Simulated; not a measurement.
The plutonium ion Pu4+, 90 electrons, occupied as [Rn] 5f4 (the NIST ground configuration). Method: scalar-relativistic Kohn-Sham, PBEsol, spin-polarised, spherical densities, finite nucleus; open shells are filled with parallel spins first (spin-orbit coupling, left out, can overturn this in heavy ions); Fermi nuclear charge, rms radius 5.8948 fm; computed with a radial shooting solver on a logarithmic mesh with Libxc functionals.

Normalised radial functions P(r) = r R(r), r in bohr:

r,5f down
0.001721,0.0000
0.002296,0.0000
0.003087,0.0000
0.004117,0.0000
0.005535,0.0000
0.007383,0.0000
0.009926,0.0001
0.01324,0.0004
0.0178,0.0012
0.02374,0.0031
0.03192,0.0082
0.04257,0.0203
0.05723,0.0480
0.07633,0.1020
0.1026,0.1979
0.1369,0.3278
0.184,0.4551
0.2455,0.4811
0.3274,0.3113
0.4402,-0.0832
0.5871,-0.5524
0.7893,-0.8956
1.053,-0.9539
1.415,-0.7751
1.888,-0.5023
2.538,-0.2449
3.385,-0.0871
4.551,-0.0186

5f down (empty): eigenvalue -41.756 eV, 1 radial node at r = 0.417 bohr, <r> = 1.24 bohr, 90 % of the charge inside 1.94 bohr.

Time and hardware: the run behind this needed 0.45 s of wall time on one thread (processor not recorded).
